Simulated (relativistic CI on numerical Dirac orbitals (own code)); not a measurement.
Radial parameters of Mt XX

Calculated at this level of theory: Dirac-Coulomb-Breit CI, KLI orbitals optimised for each configuration, QED by a radiative potential, unscaled Slater integrals (own radial code, finite nucleus).

Slater integrals F^k, G^k are unscaled and averaged over j, outside the closed core [Xe] 4f14 5d10 6p6; ζ comes from projecting the Hamiltonian with its Breit term on Σ l·s of the shell.

- 5f4.6s2: F^2(5f,5f) = 153080, F^4(5f,5f) = 103740, F^6(5f,5f) = 77866, ζ(5f) = 14621 cm⁻¹; <r>(5f) = 0.6679, <r^2>(5f) = 0.5087 (bohr units).
- 5f6: F^2(5f,5f) = 151770, F^4(5f,5f) = 102780, F^6(5f,5f) = 77112, ζ(5f) = 14262 cm⁻¹; <r>(5f) = 0.6739, <r^2>(5f) = 0.518 (bohr units).
- 5f5.6s: F^2(5f,5f) = 152420, F^4(5f,5f) = 103260, F^6(5f,5f) = 77490, ζ(5f) = 14441, G^3(5f,6s) = 58588 cm⁻¹; <r>(5f) = 0.6709, <r^2>(5f) = 0.5133, <r>(6s) = 0.8868, <r^2>(6s) = 0.8719 (bohr units).

Averages of the first 10 configurations, taken without configuration mixing, which lowers the lowest level and can move excited configurations by several eV; other configurations of the list can lie among them:

```csv
Configuration,Parity,States,Average energy above the lowest level (eV)
5f4.6s2,even,1001,19.1
5f6,even,3003,90.2
5f5.6s,odd,4004,53.4
5f3.6s2.5g,odd,6552,205.4
5f2.6s2.6d2,even,4095,303.7
5f3.6s2.6d,odd,3640,158.8
5f3.6s2.7s,odd,728,210.3
5f3.6s2.6f,even,5096,238.4
5f2.6s2.7s2,even,91,411.0
5f4.7s2,even,1001,470.2
```

The run behind this took 4 s of wall time on one thread (processor not recorded).
